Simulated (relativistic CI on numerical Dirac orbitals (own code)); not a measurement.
One change at a time: Lr⁺

Base calculation: Dirac-Coulomb-Breit CI, orbitals from a KLI potential per configuration, a model potential for QED, valence Slater integrals scaled by 0.85, P86 correlation energy added to each configuration.

Configuration list (outside the closed core [Rn]): 5f14 7s2, 5f14 7s 6d, 5f14 6d2, 5f14 7s 7p, 5f14 7p2, 5f14 7s 7d, 5f14 6d 7p, 5f14 7s 8s, 5f14 6d 7d, 5f14 7s 8p, 5f14 7d2, 5f14 6d 6f, 5f14 7s 9s, 5f14 6f2, 5f14 7s 6f, 5f14 7s 8d, 5f14 6d 8s, 5f14 7s 9p, 5f14 7s 7f, 5f14 7s 5g, 5f14 7s 10s, 5f14 7p 7d, 5f14 7s 9d, 5f13 7s2 6d, 5f14 6f 7p, 5f14 7p 8s, 5f13 7s2 7p. Double excitations out of closed p, d and f shells are left out; levels of such configurations are missing from the list, as are those of other unlisted configurations, and high levels can miss mixing partners. These lack a partner that the ground configuration has and come out too high: 5f13 7s2 6d, 5f13 7s2 7p.

Variants: (1) valence Slater integrals scaled by 0.75; (2) Slater integrals left unscaled; (3) QED terms removed. Shifts of the energy above 5f14 7s2 1S_0, in cm⁻¹, for the lowest level and the first level of each name with at least 55 % of one term (blank where a level changes its place among those of its configuration and J or its character, or is not in the variant):

| Level | Base | Δ(1) | Δ(2) | Δ(3) |
| --- | --- | --- | --- | --- |
| 5f14 7s2 1S_0 | 0.0 | 0.0 | 0.0 | 0.0 |
| 5f14 7s 6d 3D_1 | 20055.8 | -376.8 | +641.1 | +214.3 |
| 5f14 7s 6d 3D_2 | 20844.6 | -384.7 | +642.4 | +213.1 |
| 5f14 7s 6d 3D_3 | 23032.2 | -342.9 | +588.6 | +200.2 |
| 5f14 7s 7p 3P°_0 | 26447.6 | +156.3 | -170.1 | +142.4 |
| 5f14 7s 6d 1D_2 | 27483.2 | -624.8 | +899.7 | +229.3 |
| 5f14 7s 7p 3P°_1 | 28782.4 | +32.3 | -17.7 | +149.0 |
| 5f14 7s 7p 3P°_2 | 38729.4 | -210.4 | +373.9 | +148.7 |
| 5f14 7s 7p 1P°_1 | 44058.2 | -562.3 | +787.4 | +171.9 |
| 5f14 6d2 3F_2 | 44974.9 | -207.0 | +377.8 | +432.8 |
| 5f14 6d2 3F_3 | 46762.6 | -193.0 | +365.5 | +425.2 |
| 5f14 6d2 3F_4 | 48787.1 | -241.2 | +425.0 | +417.9 |
| 5f14 6d2 3P_0 | 49449.8 | -474.6 | +689.1 | +419.9 |
| 5f14 6d 7p 3F°_2 | 50631.4 | -85.0 | +203.8 | +384.6 |

For a near-neutral ion this model can misplace configurations by up to about 10,000 cm⁻¹ (more where the count of f electrons changes) and terms by 10 to 25 % of their spread. Rates follow the energies as ν³ (E1, M1) or ν⁵ (E2), so they and the lifetimes can be off by large factors. The fine structure of a lone outer electron comes out too small, for d and f at times inverted, and misplaced configurations move strength between like terms.

Ionisation energy from the two ground configurations alone: base 13.94 eV; QED terms removed 13.95 eV. The NIST ASD value (theoretical) is 14.54 eV. The gap of more than 2 % comes from missing correlation, or from a tabulated value that is itself an estimate.

LS names give the leading component of a level, which can be under half, so a name can repeat, a term be missing and a line seem to break the LS rules.

Run times: 4 timed runs behind this took 5.2 to 5.8 s of wall time each, on one thread of Intel Xeon Platinum 8375C (Ice Lake). The hosts were shared with other jobs.
